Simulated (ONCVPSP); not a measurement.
# How hard is this lawrencium (Lr) ONCV potential?

```json
{
 "Element": "Lr (Z = 103)",
 "Generator": "ONCVPSP 4.0.1",
 "Type": "optimised norm-conserving Vanderbilt (ONCV)",
 "Functional": "LDA (Perdew-Zunger)",
 "Relativity": "fully relativistic",
 "Frozen core": "[Xe] 4f14 5d10",
 "Valence charge": "25",
 "Reference configuration": "5f14 6s2 6p6 7s1.5 7p1.5",
 "Partial waves": "6s+7s: rc 2.00 bohr, ncon 3, nbas 6, qcut 6.3 1/bohr, 3 projectors, debl 1.5 Ha; 6p+7p: rc 2.00 bohr, ncon 4, nbas 7, qcut 6.3 1/bohr, 3 projectors, debl 2.6 Ha; d scattering state at 0.44 Ha: rc 1.65 bohr, ncon 3, nbas 6, qcut 6.9 1/bohr, 1 projector; 5f: rc 1.20 bohr, ncon 4, nbas 9, qcut 17.3 1/bohr, local",
 "Local potential": "the f channel",
 "Core correction": "Teter function, fcfact 3.25, rcfact 1.3"
}
```

Open shells are filled in proportion to 2j + 1.

In the d channel the program set the typed energies aside and used 0.050 Ha (j = l + 1/2; the other j can differ).

Q: For each optimised wave give the share of its norm inside rc, the residual kinetic energy above qcut (Ha) and the cutoffs (Ha) for errors of 10, 1, 0.1 and 0.01 mHa per electron.

A:

```csv
wave,norm inside rc,residual KE,10 mHa,1 mHa,0.1 mHa,0.01 mHa
6s,0.972,3.6e-06,9.7,13.3,16.0,18.5
7s,0.097,2.1e-06,8.0,12.8,15.9,18.4
s projector 3,0.158,1.4e-05,10.9,15.2,17.9,20.6
6p j=3/2,0.804,1.1e-05,9.4,14.3,17.2,20.8
7p j=3/2,0.030,2.6e-06,3.5,10.4,15.2,18.3
p projector 3 j=3/2,0.143,3.0e-04,12.5,17.7,23.8,42.1
6p j=1/2,0.933,4.0e-06,7.7,9.5,13.1,18.5
7p j=1/2,0.039,5.9e-06,5.6,7.8,13.6,19.0
p projector 3 j=1/2,0.214,3.8e-04,8.1,17.2,28.2,49.8
d projector 1 j=5/2,0.024,1.7e-07,3.4,5.5,11.6,17.2
d projector 1 j=3/2,0.192,1.9e-06,5.7,9.2,17.8,21.6
5f j=7/2,0.731,9.7e-09,79.2,95.5,109.5,121.5
5f j=5/2,0.757,9.2e-09,80.6,96.9,110.6,122.4
```

The occupied waves need 97 Ha and 111 Ha for 1 and 0.1 mHa. Note: ghosts flagged at negative energy: s at -347.1 eV, p3/2 at -87.4 eV, d5/2 at -90.9 eV, d3/2 at -76.4 eV; GHOST(+) flagged for p1/2 at 33.6 eV. A true bound ghost makes a file unfit for plane-wave use. The potential misses its own reference levels by up to 1.5 eV, so it is not fit for use.

Time and hardware: the ONCVPSP run behind this needed 10 s of wall time on one thread (processor not recorded).
